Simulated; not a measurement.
Values are calculated unless marked as measured or tabulated.
Species: P8+. Configuration: 1s1.75 2s2 2p3 3p0.25 (fractional occupations, a model configuration).

Level of theory: Dirac Kohn-Sham, AM05, spin-unpolarised, spherical densities, finite nucleus; open shells fill j = l - 1/2 first; Fermi nuclear charge, rms radius 3.1889 fm (a radial shooting solver on a logarithmic mesh with Libxc functionals).

Energy parts (eV):
part                      energy
total                  -7739.389
kinetic                 7773.029
electron-nucleus      -16933.352
Hartree                 1815.816
exchange-correlation    -394.883

Orbitals (lengths in bohr, moments of r in powers of bohr; r(90%) holds 90 % of the orbital's charge):
orbital,occ.,eigenvalue (eV),<1/r>,r(90%),small-component weight
1s1/2,1.75,-2383.334,14.71,0.184,2.85e-03
2s1/2,2,-392.5735,3.131,0.728,5.15e-04
2p1/2,2,-352.8690,3.073,0.681,5.00e-04
2p3/2,1,-351.6168,3.056,0.683,4.98e-04
3s1/2,0,-140.0731,1.182,1.77,1.64e-04
3p1/2,0.25,-128.5023,1.143,1.80,1.56e-04
3p3/2,0,-128.2417,1.139,1.80,1.56e-04
3d3/2,0,-113.1449,1.061,1.71,1.35e-04
3d5/2,0,-113.0995,1.060,1.71,1.35e-04

The highest occupied level is 3p1/2 at -128.50 eV. The configuration is held as typed, so some empty levels lie below it. The density falls to 0.001 e/bohr^3 at r = 1.97 bohr. The electron density at the nucleus is 2146 e/bohr^3.

The run behind this took 0.06 s of wall time on one thread (processor not recorded).
